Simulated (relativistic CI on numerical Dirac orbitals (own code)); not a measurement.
Radial Dirac CI calculation of Np LXXXVI.

Command:

```sh
python run_levels.py task.json out
```

Input:

```
atom Np  Z=93  charge=85  electrons=8
nucleus A=237  rms_radius_fm=5.7436
hamiltonian dirac-coulomb  breit=on  qed=on  c_scale=1
orbitals kli  potential=per-configuration
slater_scale 1
correlation none
mixing on
grid step=0.08 r_max=2
scf mixing=0.4 start=green max_iterations=53 tolerance=2e-08 node_fill=0.05
configurations
  [He] 2s2 2p4
  [He] 2s 2p5
  [He] 2p6
end
```

Output:

```
SCF 1: [He] 2s2 2p4
 iter      energy (Ha)   residual   last orbital (Ha)
    1    -16598.474417   3.72e+00  -1098.05632
    2    -16605.982003   2.23e+00  -1052.07956
    3    -16610.126797   2.89e-02   -985.73688
    4    -16610.126611   2.51e-03   -986.04503
    5    -16610.126718   2.04e-05   -985.97668
    6    -16610.126719   2.25e-06   -985.97728
    7    -16610.126719   1.46e-08   -985.97722
SCF 2: [He] 2s 2p5
 iter      energy (Ha)   residual   last orbital (Ha)
    1    -16471.480245   3.79e+00  -1098.05632
    2    -16479.494839   2.26e+00  -1051.28465
    3    -16483.899611   2.95e-02   -983.92951
    4    -16483.900129   2.66e-03   -984.23217
    5    -16483.900208   3.51e-05   -984.15800
    6    -16483.900208   3.94e-06   -984.15909
    7    -16483.900208   8.06e-08   -984.15905
    8    -16483.900208   2.10e-09   -984.15904
SCF 3: [He] 2p6
 iter      energy (Ha)   residual   last orbital (Ha)
    1    -16341.535132   3.85e+00  -1098.05632
    2    -16350.141244   2.30e+00  -1050.49317
    3    -16354.836910   3.24e-02   -982.07870
    4    -16354.838905   3.54e-03   -982.44356
    5    -16354.838948   2.44e-05   -982.35237
    6    -16354.838948   3.72e-06   -982.35318
    7    -16354.838948   2.54e-08   -982.35308
    8    -16354.838948   1.65e-09   -982.35308
orbital energies (Ha): 1s -4741.0228  2s -1161.9467  2p1/2 -1142.7039  2p3/2 -985.9772
configuration averages (Ha): Dirac-Coulomb, Breit, QED
  2s2 2p4                     -16610.126719   23.356382   25.261566
  2s 2p5                      -16483.900208   23.715984   23.810135
  2p6                         -16354.838948   24.350129   22.359158
levels: no., configuration, term, J, E (cm-1), weight
   1 2s2 2p4                3P   2                0.0  0.67
   2 2s2 2p4                1S   0           702361.2  0.66
   3 2s2 2p4                3P   1         33590193.1  1.00
   4 2s2 2p4                1D   2         33726617.8  0.67
   5 2s 2p5                 3P*  2         38402803.5  1.00
   6 2s 2p5                 1P*  1         39372718.3  0.65
   7 2s2 2p4                3P   0         67751006.6  0.66
   8 2s 2p5                 3P*  0         72177685.5  1.00
   9 2s 2p5                 3P*  1         72530266.1  0.65
  10 2p6                    1S   0         78199473.3  1.00
lowest total energy -16664.153659 Ha
end: converged
```

Against the reference input this run has: grid step 0.08. The reference run ends at -16664.153092 Ha with Breit and QED terms. The changed setting is bad on purpose; its numbers may not be properties of the ion. Besides, the iteration limit was 53 against 150.

Run time about 0.025 s of CPU on one thread of Neoverse-V1 (shared host).
